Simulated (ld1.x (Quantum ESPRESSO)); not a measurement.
# Bk (Z = 97): PAW pseudisation with LDA (PZ), scalar-relativistic reference atom.

Input for ld1.x (Quantum ESPRESSO) 7.5:

```
&input
   title='Bk', zed=97., rel=1, dft='PZ', iswitch=3,
   config='[Rn] 5f9 6d0 7s1 7p0',
   nld=4, rlderiv=4.85, eminld=-7.0, emaxld=5.0, deld=0.02
 /
 &inputp
   pseudotype=3, lpaw=.true., tm=.true., lloc=-2, rcloc=2.65,
   nlcc=.true., rcore=1.65,
   which_augfun='BESSEL', rmatch_augfun=1.35,
   file_pseudopw='Bk.UPF', file_wfcaegen='ae.wfc', file_wfcncgen='nc.wfc', file_beta='beta', file_chi='chi', file_wfcusgen='us.wfc'
 /
8
6S  1  0   2.00   0.00  1.90  2.35  0.0
7S  2  0   1.00   0.00  1.90  2.35  0.0
6P  2  1   6.00   0.00  2.95  3.25  0.0
7P  3  1   0.00   0.00  2.95  3.25  0.0
6D  3  2   0.00   0.00  3.25  4.45  0.0
6D  3  2   0.00   1.15  3.25  4.45  0.0
5F  4  3   9.00   0.00  1.30  1.65  0.0
5F  4  3   0.00   2.20  1.30  1.65  0.0
 &test
   configts(1)='5f9 6s2 6p6 6d0 7s1 7p0'
 /
```

Command:

```bash
ld1.x < Bk.in > Bk.out
```

Resulting log (shortened: banner, matrices, multipoles, cross overlaps and the repeated all-electron block are left out):

```
Program LD1 v.7.5
     --------------------------- All-electron run ----------------------------

     Bk
     scalar relativistic calculation

     atomic number is 97.00
     dft =PZ   lsd =0 sic =0 latt =0  beta=0.20 tr2=1.0E-14
     Exchange-correlation= PZ
                           (   1   1   0   0   0   0   0)
     mesh =1295 r(mesh) =  99.51307 a.u. xmin = -7.00 dx = 0.01250
     1 Ry =  13.60569312 eV, c = 137.03599908

     n l     nl                  e(Ry)          e(Ha)          e(eV)
     1 0     1S 1( 2.00)     -9722.5355     -4861.2677   -132281.8341
     2 0     2S 1( 2.00)     -1856.0422      -928.0211    -25252.7411
     2 1     2P 1( 6.00)     -1509.7481      -754.8740    -20541.1692
     3 0     3S 1( 2.00)      -476.7674      -238.3837     -6486.7512
     3 1     3P 1( 6.00)      -381.9498      -190.9749     -5196.6919
     4 0     4S 1( 2.00)      -125.4285       -62.7142     -1706.5412
     4 1     4P 1( 6.00)       -94.5557       -47.2779     -1286.4961
     3 2     3D 1(10.00)      -306.8076      -153.4038     -4174.3298
     5 0     5S 1( 2.00)       -28.8465       -14.4233      -392.4770
     5 1     5P 1( 6.00)       -19.0281        -9.5141      -258.8911
     4 2     4D 1(10.00)       -65.9870       -32.9935      -897.7991
     6 0     6S 1( 2.00)        -4.5099        -2.2550       -61.3605
     5 2     5D 1(10.00)        -9.4067        -4.7033      -127.9843
     4 3     4F 1(14.00)       -36.5255       -18.2628      -496.9548
     6 1     6P 1( 6.00)        -2.2457        -1.1229       -30.5545
     5 3     5F 1( 9.00)        -0.7589        -0.3794       -10.3247
     6 2     6D 1( 0.00)        -0.5025        -0.2513        -6.8369
     7 0     7S 1( 1.00)        -0.7025        -0.3512        -9.5579
     7 1     7P 1( 0.00)        -0.3851        -0.1925        -5.2394

     final scf error:  5.4E-15 reached in  28 iterations

     Etot =  -64123.130325 Ry,  -32061.565163 Ha, -872439.633294 eV

     Ekin =   77428.502512 Ry,   38714.251256 Ha, 1053468.444150 eV
     Encl = -164182.498654 Ry,  -82091.249327 Ha,-2233816.692851 eV
     Eh   =   23640.065847 Ry,   11820.032924 Ha,  321639.481326 eV
     Exc  =   -1009.200031 Ry,    -504.600015 Ha,  -13730.865920 eV

     normalization and overlap integrals

     s(1S/1S) =  1.000000  <r> =   0.0126  <r2> =    0.0002  r(max) =   0.0074
     s(2S/2S) =  1.000000  <r> =   0.0528  <r2> =    0.0033  r(max) =   0.0445
     s(2P/2P) =  1.000000  <r> =   0.0500  <r2> =    0.0031  r(max) =   0.0388
     s(3S/3S) =  1.000000  <r> =   0.1364  <r2> =    0.0213  r(max) =   0.1256
     s(3P/3P) =  1.000000  <r> =   0.1420  <r2> =    0.0234  r(max) =   0.1304
     s(4S/4S) =  1.000000  <r> =   0.2937  <r2> =    0.0973  r(max) =   0.2795
     s(4P/4P) =  1.000000  <r> =   0.3190  <r2> =    0.1155  r(max) =   0.3013
     s(3D/3D) =  1.000000  <r> =   0.1295  <r2> =    0.0196  r(max) =   0.1068
     s(5S/5S) =  1.000000  <r> =   0.6002  <r2> =    0.4027  r(max) =   0.5699
     s(5P/5P) =  1.000000  <r> =   0.6795  <r2> =    0.5182  r(max) =   0.6378
     s(4D/4D) =  1.000000  <r> =   0.3300  <r2> =    0.1252  r(max) =   0.3051
     s(6S/6S) =  1.000000  <r> =   1.3268  <r2> =    1.9691  r(max) =   1.2066
     s(5D/5D) =  1.000000  <r> =   0.7893  <r2> =    0.7078  r(max) =   0.7138
     s(4F/4F) =  1.000000  <r> =   0.3215  <r2> =    0.1203  r(max) =   0.2626
     s(6P/6P) =  1.000000  <r> =   1.6825  <r2> =    3.1973  r(max) =   1.4737
     s(5F/5F) =  1.000000  <r> =   1.2387  <r2> =    1.9307  r(max) =   0.8939
     s(6D/6D) =  1.000000  <r> =   3.0102  <r2> =   10.7071  r(max) =   2.2825
     s(7S/7S) =  1.000000  <r> =   3.5788  <r2> =   14.3607  r(max) =   3.1199
     s(7P/7P) =  1.000000  <r> =   4.9214  <r2> =   27.1760  r(max) =   4.3180

     ------------------------ End of All-electron run ------------------------

     --------------------- Generating PAW atomic setup --------------------

      Generating local potential from pseudized AE potential:
      Matching radius rcloc =   2.6500
      Enforcing V''(0)=0 (lloc=-2)

      Local pseudo, rcloc= 2.652 Estimated cut-off energy=     4.56 Ry

      Computing core charge for nlcc:

       r > 1.67 : true rho core
       r < 1.67 : rho core = a sin(br)/r    a=   0.78  b=   1.71

      Integrated core pseudo-charge :   0.87
      Wfc-us  6S rcutus= 2.340  Estimated cut-off energy=    10.43 Ry
      Wfc-us  7S rcutus= 2.340  Estimated cut-off energy=    21.14 Ry
      Wfc-us  6P rcutus= 3.239  Estimated cut-off energy=     8.47 Ry
      Wfc-us  7P rcutus= 3.239  Estimated cut-off energy=    15.92 Ry
      Wfc-us  6D rcutus= 4.483  Estimated cut-off energy=     5.90 Ry
      Wfc-us  6D rcutus= 4.483  Estimated cut-off energy=     6.66 Ry
      Wfc-us  5F rcutus= 1.649  Estimated cut-off energy=    58.46 Ry
      Wfc-us  5F rcutus= 1.649  Estimated cut-off energy=    98.23 Ry

     Required augmentation: BESSEL   radius:    1.350000
     Suggested rho cutoff for augmentation:  84.80 Ry

     Estimated PAW energy =-1195.141724 Ryd

     ------------------- End of pseudopotential generation -------------------

     Computing logarithmic derivative in   4.86253
     Computing logarithmic derivative in   4.86253
     Computing the partial wave expansion
     R is outside the sphere for l=    0 j= 0.00
     R is outside the sphere for l=    0 j= 0.00
     R is outside the sphere for l=    1 j= 0.00
     R is outside the sphere for l=    1 j= 0.00
     R is outside the sphere for l=    2 j= 0.00
     R is outside the sphere for l=    2 j= 0.00
     R is outside the sphere for l=    3 j= 0.00
     R is outside the sphere for l=    3 j= 0.00

     ---------------------- Testing the pseudopotential ----------------------

     Bk
     scalar relativistic calculation

     atomic number is 97.00   valence charge is 19.00
     dft = SLA  PZ   NOGX NOGC   lsd =0 sic =0 latt =0  beta=0.20 tr2=1.0E-14
     mesh =1295 r(mesh) =  99.51307 xmin = -7.00 dx = 0.01250

     n l     nl             e AE (Ry)        e PS (Ry)    De AE-PS (Ry)
     4 3     5F   1( 9.00)       -0.75885       -0.75882       -0.00004
     1 0     6S   1( 2.00)       -4.50991       -4.50988       -0.00003
     2 1     6P   1( 6.00)       -2.24571       -2.24568       -0.00003
     3 2     6D   1( 0.00)       -0.50250       -0.50249       -0.00001
     2 0     7S   1( 1.00)       -0.70250       -0.70249       -0.00001
     3 1     7P   1( 0.00)       -0.38509       -0.38509        0.00000

     eps = 8.0E-15  iter =  7

     Etot =  -64123.130325 Ry,  -32061.565163 Ha, -872439.633294 eV
     Etotps = -1195.141718 Ry,    -597.570859 Ha,  -16260.731455 eV

     Ekin =     452.292972 Ry,     226.146486 Ha,    6153.759373 eV
     Encl =    -835.584030 Ry,    -417.792015 Ha,  -11368.699887 eV
     Ehrt =     197.349462 Ry,      98.674731 Ha,    2685.076216 eV
     Ecxc =   -1009.200122 Ry,    -504.600061 Ha,  -13730.867157 eV
     (Ecc =      -0.534978 Ry,      -0.267489 Ha,      -7.278743 eV)

     ---------------------- End of pseudopotential test ----------------------
```

Generation and configuration tests took about 4.1 s on one core of a shared server CPU.
